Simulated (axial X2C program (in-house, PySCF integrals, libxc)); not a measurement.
CmSH⁺: the levels of the configuration f8 s0

Calculated with an in-house all-electron X2C program for linear molecules (integrals from PySCF): two-component X2C with atomic mean-field Coulomb and Gaunt terms, basis Cm dyall-v3z, S dyall-v3z, H dyall-v3z (cores contracted in-house). Orbitals come from Hartree–Fock averaged over the configuration Cm f8 s0; CI then distributes these electrons over the f, s shells of Cm.

Cm–S–H held linear, bonds 2.504 and 1.340 Å (the second held) (near the minimum of the configuration average).

Lowest levels of this model:

| Ω | energy (cm⁻¹) | g∥ | configuration |
| --- | --- | --- | --- |
| 6 | 0 | 17.67 | 100% f8 |
| 5 | 265 | 14.56 | 100% f8 |
| 4 | 501 | 11.51 | 100% f8 |
| 3 | 670 | 8.61 | 100% f8 |
| 2 | 767 | 5.78 | 100% f8 |
| 1 | 808 | 2.92 | 100% f8 |
| 0 | 818 | 0.00 | 100% f8 |
| 5 | 3765 | 14.96 | 100% f8 |
| 4 | 3834 | 11.28 | 100% f8 |
| 3 | 3848 | 8.35 | 100% f8 |
| 2 | 3926 | 5.00 | 100% f8 |
| 1 | 4094 | 1.78 | 100% f8 |
| 0 | 4218 | 0.00 | 100% f8 |
| 3 | 4660 | 9.26 | 100% f8 |
| 0 | 4781 | 0.00 | 100% f8 |
| 4 | 4866 | 12.59 | 100% f8 |
| 2 | 4880 | 5.97 | 100% f8 |
| 1 | 4891 | 3.77 | 100% f8 |
| 1 | 6340 | 2.00 | 100% f8 |
| 0 | 6414 | 0.00 | 100% f8 |
| 2 | 6488 | 6.17 | 100% f8 |
| 3 | 6565 | 9.19 | 99% f8 |
| 0 | 6975 | 0.00 | 100% f8 |
| 0 | 7827 | 0.00 | 100% f8 |
| 0 | 8347 | 0.00 | 99% f8 |
| 4 | 10097 | 15.54 | 100% f7 s1 |
| 0 | 10209 | 0.00 | 100% f7 s1 |

g∥ is the magnitude of 2⟨Lz + ge Sz⟩ for the +Ω component.

**Question.** From Ω and g∥ of the lowest level, whose 2⟨Lz + ge Sz⟩ is positive, find ⟨Sz⟩ and ⟨Lz⟩ (ge = 2.0023).

**Answer.** Ω = ⟨Lz⟩ + ⟨Sz⟩ = 6 and ⟨Lz⟩ + ge⟨Sz⟩ = 8.835, so ⟨Sz⟩ = 2.83 and ⟨Lz⟩ = 3.17.

Occupations of the active spinors in the lowest level by ω, shell by shell in order of energy: -7/2: 0.00; -5/2: 0.95 0.05; -3/2: 0.87 0.13; -1/2: 0.75 0.25 0.00; 1/2: 0.63 0.37 0.00; 3/2: 0.45 0.55; 5/2: 1.00 1.00; 7/2: 1.00. The leading determinant has weight 0.21 among 450.

This point took 5 s on 1 thread of Arm Neoverse V1, with other jobs on the host.

Dynamic correlation is missing, so gaps between terms are too wide and other configurations may lie lower; the lowest level listed is that of this model, not necessarily the ground state. At most 4 roots were kept for each Ω > 0 (twice that for Ω = 0) within 2.2 eV of the lowest, so higher up levels can be missing between those listed; levels with Ω > 0 are doubly degenerate and listed once, Ω = 0 levels singly. States that fill the shells left empty in the average are placed too high. The molecule was held linear; bending was not examined. Hydrosulfides and their kin are strongly bent in nature, so this linear model does not describe the real molecule.
